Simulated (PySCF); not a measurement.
## Correlation energy of Sn⁻ (tin, charge -1)

[Kr] 4d10 5s2 5p3, high-spin 4S determinant. All numbers are calculated (PySCF 2.14, scalar relativity by spin-free X2C-1e, in x2c-TZVPPall with one added diffuse shell each of s, p, d, f type (9s7p5d3f, 76 functions)). Frozen: [Kr] 4d10; 5 electrons correlated.

```csv
level,correlation energy (mhartree)
CCSD,-69.35
(T),-3.07
CCSD(T),-72.42
```

Diagnostics: T1 = 0.0070, D1 = 0.0174, largest double amplitude 0.048.

Cost of the coupled-cluster step: roughly 9 core-seconds, for 5 correlated electrons.
